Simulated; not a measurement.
Reactions of CH6BrGaO2Si, SMILES `C[O][Ga]([Br])[O][SiH3]`.

Program: an electronic-structure code. Geometries: PBE0-D4/def2-TZVP. ΔE: electronic, gas phase. CCSD(T)/CBS adds triple-zeta CCSD(T) − MP2 to the extrapolated MP2 energy (def2 sets, frozen cores). DFT in def2-TZVPP. For Br, Ga outer-core shells are correlated without core-valence functions, which leaves a few kJ/mol of doubt a bond. Scalar relativity is left out up to krypton. One conformer a species, not always the lowest.

| reaction | CCSD(T)/CBS(def2) (kcal/mol) |
| --- | --- |
| `C[O][Ga]([Br])[O][SiH3]` + `CC(C)OBS` → `CC(C)[O][Ga]([Br])[O][SiH3]` + `COBS` | -0.9 |
| `C[O][Ga]([Br])[O][SiH3]` + `C[SiH2][AlH][OH]` → `C[SiH2][AlH][O][SiH3]` + `C[O][Ga]([OH])[Br]` | -2.3 |
| `C[O][Ga]([Br])[O][SiH3]` + `OBS` → `[SiH3]OBS` + `C[O][Ga]([OH])[Br]` | 3.4 |
| `C[O][Ga]([Br])[O][SiH3]` + `OB(O)[SiH3]` → `C[O][Ga]([OH])[Br]` + `OB([SiH3])O[SiH3]` | ? |

Question: Fill in the missing values. (An estimate is asked.)

Answer: the program gave: `C[O][Ga]([Br])[O][SiH3]` + `OB(O)[SiH3]` → `C[O][Ga]([OH])[Br]` + `OB([SiH3])O[SiH3]`: -0.4 kcal/mol.

Largest T1 diagnostic: 0.014, for `OB([SiH3])O[SiH3]`.

Wall-clock times of runs on species here: PBE0-D4/def2-TZVP vibrational analysis (6 runs), 20 s to 9.2 min each. They ran on 2 threads of Arm Neoverse V2 or Intel Xeon Platinum 8488C (where recorded), plus one NVIDIA H100 GPU for one of the runs. Some shared hosts and GPUs; development build.
